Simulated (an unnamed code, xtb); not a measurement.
Final energies of Cl2H2O2Si2, multiplicity 1 in kcal/mol relative to the start "Cl[Si@H]1O[Si@H](Cl)O1", each level at its own relaxed geometry (xtb for GFN2-xTB, else the unnamed code in def2-TZVP; the unnamed code runs restricted). A star marks a level that ends at another structure (bonds, symmetry or shape) than B3LYP (VWN5). These are local relaxations, not a global search.

Each isomer stands in the conformation that its start led to.

The structure taken as zero, at B3LYP (VWN5)/def2-TZVP:

```xyz
8

Cl     2.3684    -1.6321    -0.1918
Cl    -2.3684     1.6321     0.1918
Si     1.1829     0.0213    -0.0895
Si    -1.1829    -0.0213     0.0895
O      0.0891    -0.0088     1.1759
O     -0.0891     0.0088    -1.1759
H      2.0422     1.2052    -0.1457
H     -2.0422    -1.2052     0.1457
```
Charge 0, spin multiplicity 1.

Some of these ends are very flat (a mode under 20 cm⁻¹), so their symmetry is not resolved and earns no star.

```csv
start,ends at B3LYP (VWN5) as,GFN2-xTB,PBE,B3LYP (VWN5)
O=[Si](Cl)O[SiH2]Cl,same bonds (C1),2.2*,40.5*,38.3
O=[Si](O)[SiH](Cl)Cl,same bonds (C1),39.1,60.1,65.8
O[Si@]1(Cl)O[Si@@H]1Cl,same bonds (C1),55.1*,42.9,48.4
Cl[Si@H]1O[Si@H](Cl)O1,same bonds (C2h),0.0,0.0,0.0
Cl[Si]1(Cl)O[SiH2]O1,same bonds (C2v),6.0*,3.6,3.7
```

* O=[Si](Cl)O[SiH2]Cl, GFN2-xTB: same bonds (Cs); against B3LYP (VWN5): Cl–Si 1.97/1.99 against 2.02/2.05 Å; sorted bond angles differing by up to 20°; Cl–Si–O–Si torsions 0/180° against 82/174°.
* O=[Si](Cl)O[SiH2]Cl, PBE: same bonds (Cs); against B3LYP (VWN5): another conformation, O–Si–O–Si torsions 180° against 7°.
* O[Si@]1(Cl)O[Si@@H]1Cl, GFN2-xTB: lost O–Si (bonds: 2 Cl–Si, 1 H–O, 1 H–Si, 2 O–Si, 1 Si–Si) (C1).
* Cl[Si]1(Cl)O[SiH2]O1, GFN2-xTB: same bonds (C2v); against B3LYP (VWN5): Cl–Si 1.97 against 2.03 Å; sorted bond angles differing by up to 13°.
